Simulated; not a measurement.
One change: `C=C(C)S[SiH3]` becomes `C=C(F)S[SiH3]`.

PBE0-D4/def2-TZVP geometries, multiplicity 1. Each molecule was computed in one conformer, which needn't be the lowest.

```
                                        property  `C=C(C)S[SiH3]`
           HOMO–LUMO gap (B3LYP/def2-TZVPP) / eV             6.20
size of the dipole moment (B3LYP/def2-TZVPP) / D             1.36
           LUMO energy (ωB97M-V/def2-TZVPP) / eV             1.60
             HOMO–LUMO gap (PBE/def2-TZVPP) / eV             4.47
  size of the dipole moment (PBE/def2-TZVPP) / D             1.36
               HOMO energy (PBE/def2-TZVPP) / eV            -5.85
```

Task: What does the change do to each property? (Best estimate.)

Result: the program gave:
```tsv
property	`C=C(F)S[SiH3]`	shift
HOMO–LUMO gap (B3LYP/def2-TZVPP) / eV	6.30	0.10
size of the dipole moment (B3LYP/def2-TZVPP) / D	0.75	-0.61
LUMO energy (ωB97M-V/def2-TZVPP) / eV	1.64	0.04
HOMO–LUMO gap (PBE/def2-TZVPP) / eV	4.67	0.20
size of the dipole moment (PBE/def2-TZVPP) / D	0.67	-0.69
HOMO energy (PBE/def2-TZVPP) / eV	-5.91	-0.06
```

Dipoles are sizes alone; their direction can turn.

B3LYP here is the variant with VWN-RPA as its local correlation; programs differ in this.

Positive LUMOs are unbound, so they and the gaps depend on the basis.

Wall times of runs on species here (10 to 13 atoms): PBE0-D4/def2-TZVPP single point (2 runs), 3.1 to 4.5 s each; wB97M-V/def2-TZVPP single point (2 runs), 11 to 17 s each; PBE0-D4/def2-TZVP relaxation (2 runs), 73 s to 1.7 min each. They ran on 4 threads of Arm Neoverse V1. The hosts were shared, so the times are rough. The program was a development build.
